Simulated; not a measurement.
Problem. These are the eigenvalues of the occupied orbitals of an atom or ion with whole-number occupations (Ry). All-electron calculation, Dirac Kohn-Sham, BLYP, spin-unpolarised, spherical densities, finite nucleus; Fermi nuclear charge, rms radius of each element as measured or else 0.836 A^(1/3) + 0.57 fm. Program: a radial shooting solver on a logarithmic mesh with Libxc functionals.

1s1/2: -6842.590
2s1/2: -1237.516
2p1/2: -1190.313
2p3/2: -1009.795
3s1/2: -303.8937
3p1/2: -282.4003
3p3/2: -241.8435
3d3/2: -206.4906
3d5/2: -197.9311
4s1/2: -73.64248
4p1/2: -64.22490
4p3/2: -53.99555
4d3/2: -38.64464
4d5/2: -36.71674
4f5/2: -16.80433
4f7/2: -16.34046
5s1/2: -14.93015
5p1/2: -11.50072
5p3/2: -9.31377
5d3/2: -4.33572
5d5/2: -4.03082
6s1/2: -2.23969
6p1/2: -1.39796
6p3/2: -1.11986

Which element is it, and in what charge state? The configuration may be excited. Open shells, if any, are shared by 2j + 1.

Solution. Z = 84, polonium, charge +1: Po+ in [Xe] 4f12 5d10 6s1 6p6. The list shows which subshells hold electrons but not how many an open one holds; the 1s level, -3421.3 hartree, gives Z - s = 82.7 by -(Z - s)^2/2, which with screening and relativity narrows Z to a few neighbours, and the depths of the outer levels then fix element, charge and occupations together.

Time and hardware: the calculation behind this took 0.16 s on one thread (processor not recorded).
